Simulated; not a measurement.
Species: Db2+. Configuration: [Hg] 5f14 6p5.75 6d2 7s1.25 (fractional occupations, a model configuration). Calculated with a radial shooting solver on a logarithmic mesh with Libxc functionals: scalar-relativistic Kohn-Sham, BLYP, spin-polarised, spherical densities, finite nucleus; open shells are filled with parallel spins first (spin-orbit coupling, left out, can overturn this in heavy ions); Fermi nuclear charge, rms radius 5.96 fm (estimated from 0.836 A^(1/3) + 0.57 fm).

Unscreened Slater integrals over Kohn-Sham orbitals (hartree). They are taken over the spin-up orbitals. Empty in this configuration: 7p.

| integral | value |
|---|---|
| F0(6d,6d) | 0.42369 |
| F2(6d,6d) | 0.22512 |
| F4(6d,6d) | 0.14966 |
| F0(6d,7s) | 0.36400 |
| G2(6d,7s) | 0.14116 |
| F0(6d,5f) | 0.53102 |
| F2(6d,5f) | 0.15478 |
| F4(6d,5f) | 0.077228 |
| G1(6d,5f) | 0.066585 |
| G3(6d,5f) | 0.054072 |
| G5(6d,5f) | 0.041933 |
| F0(6d,6p) | 0.49544 |
| F2(6d,6p) | 0.23426 |
| G1(6d,6p) | 0.25551 |
| G3(6d,6p) | 0.15998 |
| F0(6d,7p) | 0.29412 |
| F2(6d,7p) | 0.11747 |
| G1(6d,7p) | 0.069400 |
| G3(6d,7p) | 0.053601 |
| F0(7s,7s) | 0.33124 |
| F0(7s,5f) | 0.41895 |
| G3(7s,5f) | 0.021601 |
| F0(7s,6p) | 0.39908 |
| G1(7s,6p) | 0.048169 |
| F0(7s,7p) | 0.27889 |
| G1(7s,7p) | 0.15064 |
| F0(5f,5f) | 1.0107 |
| F2(5f,5f) | 0.50624 |
| F4(5f,5f) | 0.33317 |
| F6(5f,5f) | 0.24578 |
| F0(5f,6p) | 0.74429 |
| F2(5f,6p) | 0.30952 |
| G2(5f,6p) | 0.17594 |
| G4(5f,6p) | 0.13387 |
| F0(5f,7p) | 0.32322 |
| F2(5f,7p) | 0.051753 |
| G2(5f,7p) | 0.013502 |
| G4(5f,7p) | 0.012093 |
| F0(6p,6p) | 0.64120 |
| F2(6p,6p) | 0.35103 |
| F0(6p,7p) | 0.31166 |
| F2(6p,7p) | 0.080275 |
| G0(6p,7p) | 0.014412 |
| G2(6p,7p) | 0.020213 |
| F0(7p,7p) | 0.24946 |
| F2(7p,7p) | 0.13793 |

Derived for the open shells (J is the average intra-shell exchange parameter used in DFT+U). 6p: J = F2/5 = 0.07021 hartree. 6d: Racah B = F2/49 - 5 F4/441 = 0.002897 hartree, C = 35 F4/441 = 0.01188 hartree, C/B = 4.10, F4/F2 = 0.665, J = (F2 + F4)/14 = 0.02677 hartree.

Timing: the calculation behind this took 0.51 s of wall time on one thread (processor not recorded).
